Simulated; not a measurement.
`BS[SiH2]BC` + `BNC` → `BN(C)BC` + `BS[SiH3]`  (cleavage of the B–Si bond)

Gas-phase electronic energies from the program, PBE0-D4/def2-TZVP geometries. CBS: MP2 limit from def2 TZ/QZ plus the TZ coupled-cluster correction, frozen cores. Functionals use def2-TZVPP. Each species was taken in one conformer, which may not be the lowest.

| level | ΔE (eV) |
| --- | --- |
| r2SCAN-D4 | -1.09 |
| PBE0 | -1.05 |

(1) What does CCSD(T)/CBS give? (An estimate is asked.)

Largest T1 diagnostic among the species: 0.014.

## Answers

(1) The program gave: -1.16 eV. The listed levels differ from it by 0.07, 0.11 eV.

From PBE to PBE0 (25 % exact exchange), in def2-TZVPP and without D4, ΔE moves by −0.07 eV.

CCSD(T)/CBS has its own doubt, a few kJ/mol and more with outer-core shells, so smaller differences from it don't rank the levels.

Wall times of runs on species here: CCSD(T)/def2-TZVPP single point (4 runs), 10 s to 5.5 min each. They ran on 2 to 4 threads of various Arm Neoverse processors. Shared hosts; development build.
